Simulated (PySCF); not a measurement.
Bonds: W1-C2 2.023 Å, W1-C4 2.105 Å, W1-C6 2.075 Å, W1-C8 2.075 Å, W1-C10 2.075 Å, W1-C12 2.076 Å, C2-S3 1.549 Å, C4-O5 1.141 Å, C6-O7 1.141 Å, C8-O9 1.141 Å, C10-O11 1.141 Å, C12-O13 1.141 Å.

Geometry: PBE0-D3(BJ)/def2-SVP; GIAO shifts from PySCF 2.14, gas phase, scalar relativity only through the core potential, averaged over equivalent atoms.

At KT2/pcSseg-1 (def2-TZVP on W) (251 basis functions, 3 min wall time on 1 thread of an AMD EPYC, shared host):
| atoms | δ (ppm) |
| --- | --- |
| C2 | 287.1 |
| C6/C8/C10/C12 | 189.5 |
| C4 | 188.0 |
| S3 | 311.6 |
| O5 | 401.0 |
| O7/O9/O11/O13 | 395.1 |

Scale: 13C (183.22 ppm) vs TMS; 33S (518.69 ppm) against CS2; 17O (330.66 ppm) vs H2O (reference shieldings calculated alike).

Question: Predict the values at PBE0/pcSseg-1 (def2-TZVP on W) on the same geometry.

Answer: 
| atoms | δ at PBE0/pcSseg-1 (def2-TZVP on W) | change |
| --- | --- | --- |
| C2 | 330.5 | +43.4 |
| C6/C8/C10/C12 | 212.0 | +22.5 |
| C4 | 211.8 | +23.8 |
| S3 | 352.4 | +40.8 |
| O5 | 424.7 | +23.7 |
| O7/O9/O11/O13 | 417.5 | +22.4 |

Shifts are taken against calculated references (same method and geometry level): TMS for 13C (σ = 184.41 ppm); 33S (σ = 495.66 ppm) against CS2; 17O (σ = 334.56 ppm) vs H2O.

The largest change is at C2 (carbon bonded to S, W). Cost: 251 basis functions, 3.3 min wall time on 1 thread of an AMD EPYC, shared host. The order of the carbon signals is the same at both levels.

W is described by an effective core potential, so it has no shielding of its own here; spin–orbit effects on the atoms bonded to it, which can be large, are absent, and the values of these neighbours are rough. Unscaled 17O shifts of doubly bonded oxygen tend to come out too high, by tens of ppm or more. Experimental scales use liquid or dissolved standards, which lie at an offset from isolated H2O (liquid H2O: subtract about 36 ppm).
